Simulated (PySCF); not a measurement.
Here is a job for PySCF.
```python
from pyscf import gto, scf, dft

mol = gto.Mole()
mol.atom = '''
    N    -0.029158   -0.036832   -0.114190
    H    -0.042723   -0.037609    0.882446
'''
mol.basis = 'def2-tzvp'
mol.charge = 0
mol.spin = 2
mol.verbose = 3
mol.build()

mf = dft.UKS(mol)
mf.xc = 'pbe'
mf.kernel()
g = mf.nuc_grad_method()
grad = g.kernel()
```

### Question
Predict the <S^2> from PBE/def2-TZVP, gradient (PySCF).

### Answer
2.005

### Question
What HOMO energy does PBE/def2-TZVP, gradient give?

### Answer
-7.84 eV

### Question
Estimate the dipole moment that PBE/def2-TZVP, gradient returns for this input.

### Answer
1.59 D

### Question
Give the Mulliken (on the basis functions themselves) charges in atom order at the level PBE/def2-TZVP, gradient.

### Answer
N1 -0.20, H2 0.20

These values belong to the state on which the SCF converged, which isn't shown to be the lowest.
